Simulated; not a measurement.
Start from `C[SiH2][O][GeH2][CH3]` and change one atom or group to get `[CH3][GeH2][O]C=S`.

PBE0-D4/def2-TZVP geometries, multiplicity 1. Each molecule was computed in one conformer, which needn't be the lowest.

Scalar relativity is left out up to krypton.

| property | `C[SiH2][O][GeH2][CH3]` |
| --- | --- |
| HOMO–LUMO gap (PBE0/def2-TZVPP) / eV | 8.45 |
| LUMO energy (PBE0/def2-TZVPP) / eV | 0.41 |
| size of the dipole moment (ωB97M-V/def2-TZVPP) / D | 1.95 |
| LUMO energy (ωB97M-V/def2-TZVPP) / eV | 2.16 |
| HOMO–LUMO gap (ωB97M-V/def2-TZVPP) / eV | 12.47 |
| HOMO energy (PBE/def2-TZVPP) / eV | -6.63 |

What does the change do to each property? (Best estimate.)

Computed: 
```csv
property,`[CH3][GeH2][O]C=S`,shift
HOMO–LUMO gap (PBE0/def2-TZVPP) / eV,5.09,-3.36
LUMO energy (PBE0/def2-TZVPP) / eV,-1.21,-1.62
size of the dipole moment (ωB97M-V/def2-TZVPP) / D,5.30,3.35
LUMO energy (ωB97M-V/def2-TZVPP) / eV,0.97,-1.19
HOMO–LUMO gap (ωB97M-V/def2-TZVPP) / eV,9.46,-3.01
HOMO energy (PBE/def2-TZVPP) / eV,-5.11,1.52
```

With PBE0 the HOMO rises by 1.73 eV and the LUMO falls by 1.62 eV, so the gap narrows by about 3.35 eV. PBE moves the HOMO by 1.52 eV and ωB97M-V by 1.83 eV. Dipoles are sizes alone; their direction can turn.

Positive LUMOs are unbound, so they and the gaps depend on the basis.

Wall-clock times of runs on species here (11 to 15 atoms): PBE0-D4/def2-TZVPP single point (2 runs), 3.3 to 6 s each on 2 to 4 threads, plus one NVIDIA H100 GPU for one of the runs; PBE0-D4/def2-TZVP relaxation (2 runs), 85 to 89 s each on 2 to 4 threads, plus one NVIDIA H100 GPU for one of the runs. They ran on AMD EPYC 7R13 or Arm Neoverse V2. The hosts and some GPUs were shared, and the program was a development build.
